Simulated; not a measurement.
C2H4F2Si can be A, `F[C@H]1C[Si@@H]1F`, or B, `C=C[SiH](F)F`.

Gas-phase electronic energies from the program, PBE0-D4/def2-TZVP geometries. CCSD(T)/CBS adds triple-zeta CCSD(T) − MP2 to the extrapolated MP2 energy (def2 sets, frozen cores). DFT in def2-TZVPP. B3LYP here is the variant with VWN-RPA as its local correlation; programs differ in this. Each species was taken in one conformer, which may not be the lowest.

Question: Which is lower in electronic energy at CCSD(T)/CBS, and by how much? (An estimate is asked.)

Answer: The calculation gave: B, by 74.6 kcal/mol.

Question: Give E(B) − E(A) in kcal/mol with B3LYP-D4, r2SCAN-D4, PBE0-D4, HF/def2-TZVPP, ωB97M-V, CCSD(T)/def2-TZVPP, PBE-D4. (Best estimate.)

Answer: Computed: B3LYP-D4 -72.7, r2SCAN-D4 -69.1, PBE0-D4 -66.3, HF/def2-TZVPP -81.4, ωB97M-V -70.4, CCSD(T)/def2-TZVPP -74.2, PBE-D4 -64.2. None reverses the order clearly.

Question: Does the order hold for the free energy at 298.15 K (harmonic terms from PBE0-D4)? (An estimate is asked.)

Answer: Computed: Yes: G(B) − G(A) = -74.7 kcal/mol, for one conformer each.

Largest T1 diagnostic: 0.012.

From r2SCAN to r2SCAN0 (25 % exact exchange), in def2-TZVPP and without D4, E(B) − E(A) moves by −0.9 kcal/mol. In def2-TZVPP, CCSD(T) changes the Hartree–Fock value by +7.2 kcal/mol (the triples alone add +0.7 kcal/mol) and MP2 changes it by +6.8 kcal/mol.

Wall times of runs on species here (9 atoms): PBE-D4/def2-TZVPP single point (2 runs), 3.6 to 4 s each; r2SCAN-D4/def2-TZVPP single point (2 runs), 7.5 to 8 s each; wB97M-V/def2-TZVPP single point (2 runs), 15 to 19 s each; CCSD(T)/def2-TZVPP single point (2 runs), 2.9 to 3.7 min each. They ran on 2 threads of Arm Neoverse V1 (where recorded). Some hosts were shared, so the times are rough. The program was a development build.
